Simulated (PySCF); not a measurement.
C3H8AsF.
SMILES: `FCCC[AsH2]`

A linear-response calculation (PySCF, def2-SVPD basis, gas phase, vertical, core orbitals frozen in the response) gave these numbers; the functional is withheld.

Orbital energies (eV): HOMO-3 -11.07, HOMO-2 -10.52, HOMO-1 -10.30, HOMO -8.36, LUMO 1.02, LUMO+1 1.73, LUMO+2 1.79.

| state | E (eV) | f | main configurations (H = HOMO, L = LUMO) |
| --- | --- | --- | --- |
| S1 | 6.34 | 0.071 | H→L (82%) |
| S2 | 6.82 | 0.130 | H→L+2 (55%), H→L+1 (37%) |
| S3 | 7.03 | 0.079 | H→L+3 (74%), H→L+1 (10%) |
| S4 | 7.81 | 0.022 | H→L+2 (26%), H→L+1 (18%), H→L+3 (14%) |
| S5 | 8.13 | 0.027 | H→L+4 (53%), H→L+5 (17%), H-1→L (17%) |
| S6 | 8.16 | 0.0063 | H→L+4 (25%), H-1→L (23%), H→L+1 (19%) |

Triplets (Tamm–Dancoff): T1 5.40 eV, H→L (56%), H→L+1 (26%); T2 5.72 eV, H→L+2 (41%), H→L+3 (40%); T3 6.44 eV, H→L+3 (33%), H→L+1 (25%), H→L+2 (18%); T4 7.43 eV, H-1→L (47%), H-1→L+1 (11%), H→L (9%).

Vertical ionisation energy by ΔSCF with the same functional: 9.37 eV. Mean static polarisability: 70.7 au.

Problem. Which of these was used?
A. HF
B. PBE
C. B3LYP
D. CAM-B3LYP

Solution. D. CAM-B3LYP is range-separated, 19% exact exchange at short range and 65% at long range (ω = 0.33 bohr⁻¹). In this run −ε(HOMO) = 8.36 eV differs from the ΔSCF value by -1.01 eV, and S1 differs from the orbital gap of 9.37 eV by -3.03 eV. The ratio −ε(HOMO)/IP is 0.89. Small neutral molecules mostly give 0.85 to 0.93 with CAM-B3LYP, 0.5 to 0.7 with PBE, 0.67 to 0.83 with B3LYP; Hartree–Fock can't fall below 1, since the ion's relaxation only lowers the ΔSCF value. The other options: PBE, a GGA without exact exchange; HF, time-dependent Hartree–Fock, 100% exact exchange; B3LYP, a global hybrid with 20% exact exchange.

Computed, not measured: TDDFT CAM-B3LYP/def2-SVPD, vertical, gas phase, core orbitals frozen in the response in PySCF. One conformer (not necessarily the lowest) at the PBE0-D3(BJ)/def2-SVP geometry, without solvent, vibrations or thermal averaging. The CAM-B3LYP/def2-SVPD calculation is non-relativistic and has no spin–orbit coupling, an omission that weighs most on arsenic.

The run took 53 s of wall time on one thread, Arm Neoverse V2 (aarch64), on a shared host, and the process peaked at 0.99 GiB of memory.

The values belong to the conformer `[F:1][CH2:2][CH2:3][CH2:4][AsH2:5]`: F1–C2–C3–C4 -65°, C2–C3–C4–As5 66°, H–As5–C4–C3 -89°, H–As5–C4–C3 178°.

Without π bonds the low states may be Rydberg-like; a valence basis with one diffuse set may place them up to an eV too high.
